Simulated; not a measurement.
Total energies of Cr(CO)6 (CrC6O6) from the program at PBE0-D4/def2-TZVP, gas phase (1 Eh = 27.2114 eV = 2625.5 kJ/mol). The reference geometry is relaxed at PBE-D4/def2-SVP.

```xyz
13

Cr   -0.001    0.002    0.000
C     0.675    1.728    0.388
O     1.091    2.782    0.624
C    -0.674   -1.725   -0.387
O    -1.085   -2.781   -0.621
C    -0.751   -0.098    1.736
O    -1.209   -0.162    2.797
C     0.750    0.097   -1.736
O     1.209    0.155   -2.797
C     1.601   -0.771    0.649
O     2.580   -1.245    1.045
C    -1.603    0.774   -0.650
O    -2.583    1.245   -1.047
```

```tsv
state	geometry	energy (Eh)
charge 0 singlet	reference	-1723.89347
charge 1 doublet	reference	-1723.56724
charge 1 doublet	relaxed at PBE-D4/def2-SVP	-1723.58683
charge -1 doublet	reference	-1723.89489
charge 0 triplet	relaxed at PBE-D4/def2-SVP	-1723.79499
free Cr atom (septet)	–	-1044.22558
free C atom (triplet)	–	-37.80537
free O atom (triplet)	–	-75.01860
```

(1) Work out the vertical ionisation energy to the doublet.

(2) Work out the vertical electron affinity, to the doublet.

(3) Give the fundamental gap IE − EA, the Mulliken electronegativity (IE + EA)/2 and the hardness (IE − EA)/2.

(4) How much does the charge 1 doublet relax, and what is the adiabatic ionisation energy?

(5) Which of the charge 0 states is lowest, and how far above it are the others?

(6) What is the binding energy per atom against free atoms?

(1) E(charge 1 doublet) − E(charge 0 singlet) = -1723.56724 − (-1723.89347) = 0.32623 Eh = 8.88 eV. For comparison, −ε of the highest occupied level is 7.60 eV at this level, 1.28 eV less.

(2) E(charge 0 singlet) − E(charge -1 doublet) = -1723.89347 − (-1723.89489) = 0.00142 Eh = 0.04 eV; so near zero that its sign isn't settled. The basis lacks diffuse functions, which makes affinities too small.

(3) From the values in Eh: IE − EA = 0.32623 − 0.00142 = 0.32481 Eh = 8.84 eV; (IE + EA)/2 = 4.46 eV; (IE − EA)/2 = 4.42 eV. The HOMO–LUMO gap of the same run is 5.98 eV, 2.86 eV smaller than the fundamental gap.

(4) Relaxation: -1723.56724 − (-1723.58683) = 0.01959 Eh = 0.53 eV. Adiabatic ionisation energy: 0.30664 Eh = 8.34 eV, without zero-point energy. 

(5) The singlet. triplet: -1723.79499 − (-1723.89347) = 0.09848 Eh = 258.6 kJ/mol. A quintet, which d6 allows, wasn't run and may lie lower.

(6) Atoms: 1 × (-1044.22558) + 6 × (-37.80537) + 6 × (-75.01860) = -1721.16940 Eh. Binding: -1721.16940 − (-1723.89347) = 2.72407 Eh = 74.13 eV, or 5.70 eV for each of 13 atoms (no zero-point energy, no counterpoise term).

The restricted singlet is unstable towards broken spin symmetry in Hartree–Fock (as tested in another run); at PBE0-D4/def2-TZVP this wasn't settled. At PBE0-D4/def2-TZVP the highest occupied level of the charge -1 doublet lies above zero (up to 1.59 eV). Energy differences put its binding near zero (0.04 eV; vertical, to the charge 0 singlet, at PBE0-D4/def2-TZVP), which leaves it undecided.

Timing: 5 timed runs behind this (PBE0-D4/def2-TZVP single point; inputs of 13 atoms) took 18 s to 5 min of wall time each (median 3.7 min), on 4 threads of Intel Xeon Platinum 8259CL. Launch command: `dft run in.yaml --threads 4 --pin off --events-out ev --progress --plain --max-ram 9574MiB`. The hosts were shared, so the times are rough. The program was a development build.
